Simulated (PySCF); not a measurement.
Core levels of SMILES [CH3][Sn]([F])([F])[F], CH3F3Sn

Cartesian coordinates in Å; atom numbers follow the order of the lines, from 1:
```xyz
8

Sn    0.0488   -0.0112   -0.9010
C    -0.0302   -0.0086    1.2111
H    -1.0788    0.0857    1.5215
H     0.5551    0.8441    1.5797
H     0.3940   -0.9535    1.5739
F     1.8333   -0.0168   -1.6113
F    -0.7922    1.5031   -1.7319
F    -0.7919   -1.5283   -1.7257
```

Calculated values (PySCF 2.14 with density-fitted X2C routines): core levels, PBE0/pcJ-1 (dyall-v2z on Sn), gas phase, finite nuclei, PBE0-D3(BJ)/def2-SVP geometry.

Spinor energies are not binding energies: they lack relaxation and carry the functional's self-interaction error, while the splittings of deep shells compare well with spectra.

(1) List the spinor energies −ε of Sn1 between 25 eV and 9 keV with their spin–orbit splittings (two-component X2C with spin–orbit coupling (screened-nuclear two-electron part)).

(2) What binding energies does ΔSCF with one localised hole give?

## Answers

(1) 
```
shell  −ε (eV)  splitting (eV)
   2s   4411.4                
2p1/2   4117.5          230.22
2p3/2   3887.3                
   3s    863.0                
3p1/2    743.4           42.51
3p3/2    700.9                
3d3/2    490.2            8.64
3d5/2    481.6                
   4s   142.46                
4p1/2   102.20            7.66
4p3/2    94.54                
4d3/2    31.27            1.07
4d5/2    30.20
```

(2) 
```csv
atom,line,binding energy (eV),−ε less binding energy (eV),partner line (eV)
Sn1,3d5/2,492.88,-11.32,3d3/2 501.51
```

−ε falls short of the binding energy where the functional's self-interaction lifts the orbital by more than relaxation lowers the ion. The partner line adds the orbital splitting. Absolute values are off by a few eV, shifts between compounds are better.

Time and hardware: the PySCF run behind this (8 atoms in its input) needed 1.8 min on one thread of Arm Neoverse V2, with a peak memory of 1.2 GiB. The host was shared with other jobs, which can slow a run.
